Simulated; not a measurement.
Q: Species: Sg. Configuration: [Rn] 5f14 6d4 7s2. Method: scalar-relativistic Kohn-Sham, PBEsol, spin-polarised, spherical densities, point nucleus; open shells are filled with parallel spins first (spin-orbit coupling, left out, can overturn this in heavy ions); computed with a radial shooting solver on a logarithmic mesh with Libxc functionals. Some entries of the table are withheld. Estimate them.

orbital,occ.,eigenvalue (hartree),<r^2> (bohr^2),<1/r> (bohr^-1)
1s down,1,-6118.106,0.0001686,165.7
1s up,1,-6118.106,0.0001686,165.7
2s up,1,-1212.770,0.002474,39.02
2s down,1,-1212.768,0.002474,39.02
2p up,3,-940.5737,0.002456,29.09
2p down,3,-940.5713,0.002456,29.09
3s up,1,-319.5615,0.01600,14.05
3s down,1,-319.5607,0.01600,14.05
3p up,3,-246.4156,0.01854,11.34
3p down,3,-246.4148,0.01854,11.34
3d up,5,-197.6391,0.01570,10.31
3d down,5,-197.6374,0.01570,10.31
4s up,1,-88.13814,0.07193,6.146
4s down,1,-88.13607,0.07193,6.146
4p up,3,-64.46034,0.08879,5.113
4p down,3,-64.45841,0.08879,5.113
4d up,5,-45.87731,0.09575,4.595
4d down,5,-45.87502,0.09575,4.595
4f up,7,-27.82809,0.08823,4.249
4f down,7,-27.82597,0.08823,4.249
5s up,1,-21.38024,0.2846,2.880
5s down,1,-21.37535,0.2846,2.880
5p up,3,-13.64910,0.3768,2.390
5p down,3,-13.64494,0.3768,2.390
5d up,5,-7.08272,0.4969,2.023
5d down,5,-7.07851,0.4964,2.023
6s up,1,-3.35598,1.301,1.247
6s down,1,-3.32952,1.288,1.254
6p up,3,-1.49599,2.135,0.9439
6p down,3,-1.44130,2.096,0.9546
5f up,7,-1.08254,0.8929,1.516
5f down,7,-1.06876,0.8767,1.524
7s up,1,-0.27786,9.692,(1)
7s down,1,-0.21055,10.85,(2)
6d up,4,-0.16124,6.442,0.5586
6d down,0,-0.08567,7.556,0.5399

A: 
(1) 7s up <1/r> (bohr^-1): 0.4304
(2) 7s down <1/r> (bohr^-1): 0.4091

The run behind this took 0.55 s of wall time on one thread (processor not recorded).
